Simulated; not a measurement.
Two spin states of each member, GeXY, Y = silyl. Isolated molecules, 0 K electronic values unless said otherwise. Strings in code marks are SMILES. The relaxed singlet of C has an acute B–Ge–Si angle, with the silyl group partly bridging to boron; its triplet is open and unbridged.

Quantity: adiabatic spin-state energy, in kcal/mol. Coupled cluster starts from unrestricted HF for open shells and from restricted HF for singlets.

A: `O=[CH][Ge][SiH3]`: multiplicity 3 minus multiplicity 1
B: `[SiH3][Ge][SiH3]`: multiplicity 3 minus multiplicity 1
C: `[BH2][Ge][SiH3]`: multiplicity 3 minus multiplicity 1
D: `N#[C][Ge][SiH3]`: multiplicity 3 minus multiplicity 1
E: `C=[CH][Ge][SiH3]`: multiplicity 3 minus multiplicity 1
F: `[SiH3][GeH]`: multiplicity 3 minus multiplicity 1

**Question.** Put the candidates in order of adiabatic spin-state energy, lowest first, for LC-ωPBE/cc-pVTZ // PBE0-D3(BJ)/def2-TZVP.

**Answer.** B (6.80 kcal/mol), F (11.7 kcal/mol), C (12.2 kcal/mol), A (13.6 kcal/mol), E (14.3 kcal/mol), D (16.1 kcal/mol)
